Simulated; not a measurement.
Results of a calculation; reference values are marked as such.
All-electron atom: Cs in [Xe] 6s1 (the NIST ground configuration).

Code: a radial shooting solver on a logarithmic mesh with Libxc functionals. Model: scalar-relativistic Kohn-Sham, PBE, spin-polarised, spherical densities, point nucleus; open shells are filled with parallel spins first (spin-orbit coupling, left out, can overturn this in heavy ions).

Energy parts (eV):
total: -211893.29
kinetic: 223260.73
electron-nucleus: -512776.29
Hartree: 82846.76
exchange-correlation: -5224.49

Orbitals (lengths in bohr, moments of r in powers of bohr):
| orbital | occ. | eigenvalue (eV) | <r^4> |
|---|---|---|---|
| 1s up | 1 | -35800.11 | 2.245e-06 |
| 1s down | 1 | -35800.11 | 2.245e-06 |
| 2s up | 1 | -5615.552 | 0.0003777 |
| 2s down | 1 | -5615.550 | 0.0003777 |
| 2p up | 3 | -5037.236 | 0.0002743 |
| 2p down | 3 | -5037.234 | 0.0002743 |
| 3s up | 1 | -1167.404 | 0.01583 |
| 3s down | 1 | -1167.401 | 0.01583 |
| 3p up | 3 | -981.3236 | 0.01659 |
| 3p down | 3 | -981.3203 | 0.01659 |
| 3d up | 5 | -708.2819 | 0.01417 |
| 3d down | 5 | -708.2788 | 0.01417 |
| 4s up | 1 | -220.2469 | 0.4340 |
| 4s down | 1 | -220.2400 | 0.4339 |
| 4p up | 3 | -160.7660 | 0.5840 |
| 4p down | 3 | -160.7581 | 0.5839 |
| 4d up | 5 | -74.2054 | 1.110 |
| 4d down | 5 | -74.1939 | 1.109 |
| 5s up | 1 | -26.7051 | 17.70 |
| 5s down | 1 | -26.6624 | 17.54 |
| 5p up | 3 | -13.5129 | 40.59 |
| 5p down | 3 | -13.4265 | 39.35 |
| 6s up | 1 | -2.2676 | 2056 |

The highest occupied level is 6s up at -2.268 eV. Spin moment in Bohr magnetons: 1. The density falls to 0.001 e/bohr^3 at r = 4.76 bohr. For comparison, the ionisation energy in NIST's Atomic Spectra Database is 3.894 eV (measured). In exact Kohn-Sham theory the highest level is minus the ionisation energy, but local and semilocal functionals leave it too shallow, through self-interaction and a potential that decays too fast; potentials with the right tail come closer.

Run on one thread of a shared host, so times are rough (Arm Neoverse V2): 0.23 s of CPU time, 0.23 s wall, 14 iterations on 2728 mesh points.
